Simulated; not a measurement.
Saddle point of C2H8AlNO, closed shell (C₂H₈AlNO ([CH3][O][Al]([CH3])[NH2]) → C₂H₅AlO ([CH3][Al]1[CH2][O]1) + NH₃ (still joined by a long Al–N bond); bonds formed: Al1–C4, N2–H5; bonds broken: C4–H5; bonds weakened to dative contacts: Al1–N2), PBE0-D4/def2-TZVP structure:

```xyz
13
angstrom
Al -0.1097 0.1133 -0.3898
N 1.6158 -0.3620 0.2944
O -0.7790 -1.3593 -0.9665
C -0.7671 -1.5842 0.4838
H 0.6660 -1.0136 0.8244
C -0.6355 1.9646 -0.6051
H 2.2689 -0.9035 -0.2565
H 2.1177 0.2062 0.9624
H -0.3734 -2.5808 0.7159
H -1.7704 -1.5107 0.9177
H -0.3326 2.3379 -1.5891
H -1.7209 2.0747 -0.5363
H -0.1797 2.6173 0.1446
```

Energies are electronic, without zero-point energy. Barriers and step energies count from the start structure reached by relaxing down the imaginary mode; all methods use the PBE0-D4 structures, on which another method's saddle can fall below an end. Computed with an electronic-structure code (basis: def2-TZVPP, with def2-QZVPP for the basis limit); correlated methods freeze the cores. B3LYP uses VWN-RPA correlation. Extrapolation: Hartree–Fock as exp(−7.88 √X), correlation as X^−2.97.

```tsv
method	barrier (eV)	step energy (eV)
SPW92	2.169	1.652
PBE-D4	2.388	1.696
BLYP-D4	2.655	1.866
r2SCAN-D4	2.561	1.809
B97M-V	?	1.844
PBE0-D4	?	1.809
B3LYP-D4	2.808	1.949
r2SCAN0-D4	2.713	1.887
BHLYP-D4	3.069	2.079
CAM-B3LYP-D4	2.871	1.990
wB97X-V	2.793	1.892
wB97M-V	2.754	1.865
B2PLYP	2.841	1.949
PBE-QIDH	2.753	1.884
RPA on PBE	?	1.844
HF	3.586	2.297
MP2	2.768	1.893
CCSD	2.958	1.956
CCSD(T)	2.821	1.881
```

(1) Fill in the withheld barriers. (To be estimated.)

The T1 diagnostic stays at or below 0.014.

Answers

(1) By the calculation: PBE0-D4 2.600; RPA on PBE 2.785; B97M-V 2.743 eV. Each is the energy of the saddle less that of the start structure, by the same method.

For comparison, the barrier by CCSD(T) at an estimated basis limit (MP2 extrapolated from triple and quadruple zeta, plus CCSD(T) − MP2 in triple zeta) is 2.819 eV.

Labels in which every atom is bracketed show which atoms are joined, not bond orders.

For scale, one of the runs: CCSD(T)/def2-TZVPP, 278 basis functions, launched by `dft run in.yaml --threads 8 --pin off --events-out ev --progress --plain --max-ram 19148MiB`. Hardware: 8 CPU threads of a Oxide Virtual Turin-like, shared host. Wall time 63 s; peak host memory 7.9 GiB.
